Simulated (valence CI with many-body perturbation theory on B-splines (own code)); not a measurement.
At LV: calculated level list

Calculated by valence CI with perturbative core correlation (CI+MBPT): three valence electrons over a frozen Dirac-Fock core [Ar] 3d10, radial functions for each j: 11 s, 11 p, 9 d, 7 f, 5 g, 2 h, 1 i, with the one-electron correlation potential Σ1, the two-electron term Σ2, the three-electron term Σ3, Breit, model QED; selected CI, second order for the rest (own B-spline code, finite nucleus).

No measured spectrum was set against this ion. As an estimate, large intervals hold to a few tenths of a per cent, small ones and those within an open d or f shell to about a per cent.

Levels 1 to 45 of 71, with energies above the lowest level, (4s^2 4p1/2) J=1/2. "Leading %" is the weight of the configuration and term that name the level; weights of strongly mixed levels are sums over their largest components and can fall short. In the jj column 3d3/2^4 stands for four electrons in 3d with j = 3/2.

```
No.  Configuration  Term    J  E (eV)  Leading %              Leading jj   Second component
  1         4s2.4p   2P°  1/2    0.00        100      4s^2 4p1/2 (100 %)                   
  2         4s.4p2    4P  1/2  126.61         52       4s 4p1/2^2 (99 %)     31 % 4s.4p2 2S
  3         4s2.4p   2P°  3/2  206.07         99       4s^2 4p3/2 (99 %)                   
  4         4s.4p2    4P  3/2  315.68         89  4s 4p1/2 4p3/2 (100 %)      8 % 4s.4p2 2D
  5         4s.4p2    2D  5/2  326.24         62   4s 4p1/2 4p3/2 (99 %)     38 % 4s.4p2 4P
  6         4s.4p2    2D  3/2  340.65         59   4s 4p1/2 4p3/2 (95 %)     34 % 4s.4p2 2P
  7         4s.4p2    2P  1/2  343.02         69   4s 4p1/2 4p3/2 (99 %)     30 % 4s.4p2 4P
  8         4s2.4d    2D  3/2  407.61         95       4s^2 4d3/2 (95 %)                   
  9         4s2.4d    2D  5/2  448.54         97       4s^2 4d5/2 (97 %)                   
 10            4p3   2P°  3/2  466.69         46    4p1/2^2 4p3/2 (94 %)       27 % 4p3 2D°
 11       4s.4p.4d   4F°  3/2  507.39         78   4s 4p1/2 4d3/2 (99 %)  17 % 4s.4p.4d 2D°
 12       4s.4p.4d   4F°  5/2  517.04         44   4s 4p1/2 4d3/2 (98 %)  30 % 4s.4p.4d 2F°
 13         4s.4p2    4P  5/2  528.77         60       4s 4p3/2^2 (98 %)     38 % 4s.4p2 2D
 14       4s.4p.4d   4D°  1/2  532.87         57   4s 4p1/2 4d3/2 (99 %)  36 % 4s.4p.4d 2P°
 15       4s.4p.4d   4D°  3/2  535.21         33   4s 4p1/2 4d3/2 (94 %)  23 % 4s.4p.4d 2P°
 16         4s.4p2    2S  1/2  548.80         68       4s 4p3/2^2 (99 %)     18 % 4s.4p2 4P
 17         4s.4p2    2P  3/2  552.81         61       4s 4p3/2^2 (99 %)     30 % 4s.4p2 2D
 18       4s.4p.4d   4P°  5/2  560.43         39   4s 4p1/2 4d5/2 (99 %)  30 % 4s.4p.4d 4D°
 19       4s.4p.4d   4F°  7/2  567.85         42   4s 4p1/2 4d5/2 (98 %)  34 % 4s.4p.4d 2F°
 20       4s.4p.4d   2F°  5/2  575.14         52   4s 4p1/2 4d5/2 (97 %)  20 % 4s.4p.4d 2D°
 21       4s.4p.4d   2D°  3/2  577.20         38   4s 4p1/2 4d5/2 (92 %)  37 % 4s.4p.4d 2P°
 22         4p2.4d    2D  3/2  654.19         41    4p1/2^2 4d3/2 (99 %)     34 % 4p2.4d 4F
 23         4s2.4f   2F°  5/2  655.83         96       4s^2 4f5/2 (96 %)                   
 24            4p3   4S°  3/2  668.81         52    4p1/2 4p3/2^2 (96 %)       45 % 4p3 2D°
 25         4s2.4f   2F°  7/2  669.34         96       4s^2 4f7/2 (96 %)                   
 26            4p3   2D°  5/2  670.20         91    4p1/2 4p3/2^2 (91 %)                   
 27            4p3   2P°  1/2  679.35         94    4p1/2 4p3/2^2 (94 %)   5 % 4s.4p.4d 2P°
 28         4p2.4d    2D  5/2  704.96         33    4p1/2^2 4d5/2 (96 %)     20 % 4p2.4d 4D
 29       4s.4p.4d   4D°  3/2  723.77         44   4s 4p3/2 4d3/2 (99 %)  36 % 4s.4p.4d 4P°
 30       4s.4p.4d   4P°  1/2  723.91         85   4s 4p3/2 4d3/2 (99 %)  14 % 4s.4p.4d 4D°
 31       4s.4p.4d   4D°  5/2  724.06         48   4s 4p3/2 4d3/2 (95 %)  22 % 4s.4p.4d 4F°
 32       4s.4p.4d   4F°  7/2  728.95         41   4s 4p3/2 4d3/2 (91 %)  34 % 4s.4p.4d 2F°
 33       4s.4p.4d   2D°  3/2  742.68         63   4s 4p3/2 4d3/2 (89 %)  21 % 4s.4p.4d 4P°
 34       4s.4p.4d   2P°  1/2  751.22         71   4s 4p3/2 4d3/2 (95 %)  22 % 4s.4p.4d 4D°
 35       4s.4p.4d   2F°  5/2  751.79         65   4s 4p3/2 4d3/2 (94 %)  17 % 4s.4p.4d 2D°
 36       4s.4p.4d   4F°  9/2  753.79        100  4s 4p3/2 4d5/2 (100 %)                   
 37       4s.4p.4f    4G  5/2  767.45         64   4s 4p1/2 4f5/2 (99 %)   14 % 4s.4p.4f 4F
 38       4s.4p.4d   2D°  5/2  767.73         45   4s 4p3/2 4d5/2 (99 %)  39 % 4s.4p.4d 4P°
 39       4s.4p.4f    4G  7/2  774.76         42   4s 4p1/2 4f5/2 (94 %)   24 % 4s.4p.4f 2G
 40       4s.4p.4d   2F°  7/2  774.87         66   4s 4p3/2 4d5/2 (93 %)  26 % 4s.4p.4d 4D°
 41       4s.4p.4d   2P°  3/2  775.16         42   4s 4p3/2 4d5/2 (88 %)  41 % 4s.4p.4d 2D°
 42       4s.4p.4f    2D  5/2  780.40         26   4s 4p1/2 4f5/2 (96 %)   22 % 4s.4p.4f 2F
 43       4s.4p.4f    4F  3/2  781.26         51   4s 4p1/2 4f5/2 (98 %)   36 % 4s.4p.4f 2D
 44       4s.4p.4f    4D  7/2  782.27         36   4s 4p1/2 4f7/2 (97 %)   25 % 4s.4p.4f 4F
 45       4s.4p.4d   2F°  7/2  785.01         65   4s 4p3/2 4d5/2 (97 %)  27 % 4s.4p.4d 4D°
```

The ionisation energy to 4s2 1S_0 of the next ion comes out as 3389.3 eV (NIST: 3388 ± 5 eV (theoretical)). All 71 levels together are meant to be complete up to 933.20 eV.

Time and hardware: the run behind this needed 1.8 min (wall time) on one thread of Intel Xeon Platinum 8488C (Sapphire Rapids). The host was shared with other jobs, which can slow a run.
